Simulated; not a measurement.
The numbers below are computed, except where a source is named.
Nd XI, 50 electrons, occupied as [Kr] 4d9.5 4f2 5s2 5p0.5 (fractional occupations, a model configuration). Level of theory: non-relativistic Kohn-Sham, PBE, spin-unpolarised, spherical densities, point nucleus; relativity is left out, which matters for an element this heavy (a radial shooting solver on a logarithmic mesh with Libxc functionals).

Local quantities along the radius. ELF = 1/(1 + alpha^2) is the electron localisation function; alpha = (tau - tau_W)/tau_unif compares the Pauli kinetic energy density with that of the uniform gas; r v_xc is r times the local exchange-correlation potential (hartree bohr).

| r (bohr) | ELF | alpha | r v_xc |
|---|---|---|---|
| 0.0009576 | 1.000 | 0.02092 | -0.08356 |
| 0.001257 | 1.000 | 0.02195 | -0.09815 |
| 0.00165 | 0.999 | 0.02338 | -0.1168 |
| 0.002165 | 0.999 | 0.02542 | -0.1403 |
| 0.002842 | 0.999 | 0.02836 | -0.1697 |
| 0.003731 | 0.999 | 0.03276 | -0.2057 |
| 0.004897 | 0.998 | 0.03961 | -0.2489 |
| 0.006428 | 0.997 | 0.05083 | -0.2991 |
| 0.008437 | 0.995 | 0.07052 | -0.3548 |
| 0.01107 | 0.988 | 0.1080 | -0.4124 |
| 0.01454 | 0.966 | 0.1867 | -0.4661 |
| 0.01908 | 0.882 | 0.3655 | -0.5085 |
| 0.02504 | 0.633 | 0.7618 | -0.5353 |
| 0.03287 | 0.360 | 1.333 | -0.5526 |
| 0.04315 | 0.354 | 1.350 | -0.6086 |
| 0.05664 | 0.583 | 0.8454 | -0.7491 |
| 0.07375 | 0.731 | 0.6072 | -0.8697 |
| 0.0968 | 0.633 | 0.7616 | -0.9152 |
| 0.1271 | 0.373 | 1.297 | -0.9047 |
| 0.1668 | 0.455 | 1.094 | -1.024 |
| 0.2189 | 0.720 | 0.6238 | -1.202 |
| 0.2873 | 0.656 | 0.7240 | -1.168 |
| 0.3771 | 0.218 | 1.895 | -0.9633 |
| 0.495 | 0.498 | 1.004 | -1.171 |
| 0.6498 | 0.759 | 0.5628 | -1.329 |
| 0.8529 | 0.555 | 0.8949 | -1.162 |
| 1.119 | 0.237 | 1.793 | -0.9147 |
| 1.469 | 0.328 | 1.431 | -0.7701 |
| 1.929 | 0.409 | 1.202 | -0.5550 |
| 2.532 | 0.081 | 3.370 | -0.4106 |
| 3.323 | 0.001 | 34.91 | -0.1432 |

On this mesh the ELF has minima near r = 0.038, 0.15, 0.38, 1.1 bohr, which separate the shells, and maxima near 0.074 (0.73), 0.25 (0.74), 0.65 (0.76), 1.7 (0.42).

Self-consistent cycle (total energy in hartree, residual of the potential): 1: -9222.454334, 3e+01; 2: -9246.332262, 2e+01; 3: -9257.798896, 8e-01; 4: -9257.888914, 5e-01; 5: -9257.899489, 7e-02; 6: -9257.900052, 1e-02; 7: -9257.900070, 2e-03; 8: -9257.900070, 5e-05; 9: -9257.900070, 3e-05; 10: -9257.900070, 2e-05; 11: -9257.900070, 1e-06; 12: -9257.900070, 2e-08; 13: -9257.900070, 9e-09.

Cost: the run behind this took 0.1 s (wall time) on one thread of Arm Neoverse V2. The host was shared with other jobs, which can slow a run.
